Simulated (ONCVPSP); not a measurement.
**Plane-wave convergence, ONCV potential for Be (Z = 4)**

Be (Z = 4), optimised norm-conserving Vanderbilt (ONCV), made with ONCVPSP 4.0.1 (LDA (Perdew-Zunger), scalar-relativistic). Core [He], reference 2s2. Waves: 2s: rc 2.05 bohr, ncon 4, nbas 8, qcut 2.8 1/bohr, 2 projectors, debl 1.75 Ha; p scattering state at 0.05 Ha: rc 2.05 bohr, ncon 5, nbas 9, qcut 3.6 1/bohr, 2 projectors, debl 1.2 Ha; d scattering state at 0.14 Ha: rc 2.00 bohr, ncon 4, nbas 8, qcut 4.6 1/bohr, 3 projectors, debl 2 Ha. Local part: polynomial inside 1.80 bohr (lpopt 5, dvloc0 0 Ha). Core correction: polynomial model core, fcfact 0.6.

**Question.** For each optimised wave give the share of its norm inside rc, the residual kinetic energy above qcut (Ha) and the cutoffs (Ha) for errors of 10, 1, 0.1 and 0.01 mHa per electron.

**Answer.**

| wave | norm inside rc | residual KE | 10 mHa | 1 mHa | 0.1 mHa | 0.01 mHa |
| --- | --- | --- | --- | --- | --- | --- |
| 2s | 0.354 | 1.7e-03 | 1.0 | 4.9 | 34.1 | 42.2 |
| s projector 2 | 0.137 | 2.8e-02 | 4.8 | 12.7 | 41.3 | 51.8 |
| p projector 1 | 0.065 | 5.6e-04 | 2.5 | 5.7 | 18.8 | 56.0 |
| p projector 2 | 0.154 | 1.6e-02 | 7.1 | 10.9 | 30.7 | 57.0 |
| d projector 1 | 0.011 | 7.0e-07 | 0.7 | 1.8 | 3.9 | 6.9 |
| d projector 2 | 0.333 | 1.4e-03 | 5.9 | 11.1 | 20.6 | 61.4 |
| d projector 3 | 0.193 | 3.1e-03 | 9.1 | 15.4 | 27.6 | 86.9 |

The occupied waves need 4.9 Ha and 34 Ha for 1 and 0.1 mHa. The cutoffs count occupied waves only; projector 3 of the d channel, the hardest unoccupied one, needs 15 Ha at the loose tolerance.

Timing: the ONCVPSP run behind this took 2.5 s of wall time on one thread (processor not recorded).
